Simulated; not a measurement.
The gradient vanishes at this geometry of C2H4AlN.

```xyz
8

N      0.7872    -0.3201    -0.0023
C     -0.5229    -0.5565     0.2445
C     -1.5649     0.2954     0.1117
Al     2.2544     0.3260    -0.3983
H     -0.7408    -1.5788     0.5972
H     -1.4197     1.3212    -0.2322
H     -2.5763    -0.0325     0.3483
H      3.7828     0.5452    -0.6690
```
Charge 0, spin multiplicity 1.

**Question.** Minimum or saddle, according to PBE/def2-TZVP, restricted as run?

**Answer.** First-order saddle, 123i cm⁻¹. Vibrational wavenumbers (cm⁻¹): 123i, 88, 268, 295, 490, 672 (the lowest ones). The lowest imaginary mode moves mainly H8, H5. Stepping along it and relaxing lowers the energy by 0.31 kcal/mol: the bonds are kept (that point against this one: sorted bond angles differing by up to 11°), and the point group is then C1 (minimum). Another start of this set ends 18.0 kcal/mol lower than the final point (bonds 2 Al–C, 1 Al–H, 1 Al–N, 1 C–C, 3 C–H, 1 C–N; C1).
